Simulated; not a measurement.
Reactions of `[F][Ge]([SiH3])([SH])[Cl]`.

Computed with an electronic-structure code on PBE0-D4/def2-TZVP structures; ΔE is electronic, products minus reactants. CBS: MP2 limit from def2 TZ/QZ plus the TZ coupled-cluster correction, frozen cores. Functionals use def2-TZVPP. def2 core potentials past Kr. For Br, Cd, Ge outer-core shells are correlated without core-valence functions, which leaves a few kJ/mol of doubt a bond. Scalar relativity is left out up to krypton. One conformer a species, not always the lowest.

```json
{"reaction": "`[F][Ge]([SiH3])([SH])[Cl]` + `[OH][Cd][F]` → `[F][Cd][O][SiH3]` + `[F][GeH]([SH])[Cl]`", "MP2/CBS(def2) (kJ/mol)": "-82", "PBE-D4 (kJ/mol)": "-53"}
{"reaction": "`[F][Ge]([SiH3])([SH])[Cl]` + `CCSS` → `CCSS[SiH3]` + `[F][GeH]([SH])[Cl]`", "MP2/CBS(def2) (kJ/mol)": "-42", "PBE-D4 (kJ/mol)": "-26"}
{"reaction": "`[F][Ge]([SiH3])([SH])[Cl]` + `C=CCN` → `C=CCN[SiH3]` + `[F][GeH]([SH])[Cl]`", "MP2/CBS(def2) (kJ/mol)": "-32", "PBE-D4 (kJ/mol)": "-13"}
{"reaction": "`[F][Ge]([SiH3])([SH])[Cl]` + `[OH][Al]([Cl])[Br]` → `[SiH3][O][Al]([Cl])[Br]` + `[F][GeH]([SH])[Cl]`", "MP2/CBS(def2) (kJ/mol)": "-86", "PBE-D4 (kJ/mol)": "-57"}
{"reaction": "`[F][Ge]([SiH3])([SH])[Cl]` + `S[SiH]1CO1` → `[SiH3]S[SiH]1CO1` + `[F][GeH]([SH])[Cl]`", "MP2/CBS(def2) (kJ/mol)": "-45", "PBE-D4 (kJ/mol)": "-28"}
{"reaction": "`[F][Ge]([SiH3])([SH])[Cl]` + `CO[SiH](O)F` → `CO[SiH](F)O[SiH3]` + `[F][GeH]([SH])[Cl]`", "MP2/CBS(def2) (kJ/mol)": "-83", "PBE-D4 (kJ/mol)": "-55"}
```

Task: Give the CCSD(T)/CBS values in the same order. (An estimate is asked.)

Result: Computed: -79, -35, -27, -83, -38, -80 kJ/mol.

Largest T1 diagnostic: 0.017, for `[OH][Cd][F]`.

Wall-clock times of runs on species here (4 to 14 atoms): PBE-D4/def2-TZVPP single point (14 runs), 1 to 12 s each on 2 to 4 threads, plus one NVIDIA H100 GPU for one of the runs; PBE0-D4/def2-TZVP vibrational analysis (11 runs), 22 s to 9.5 min each on 2 to 4 threads. They ran on various AMD EPYC, Arm Neoverse and Intel Xeon processors (where recorded). Some hosts and some GPUs were shared with other jobs. The program was a development build.
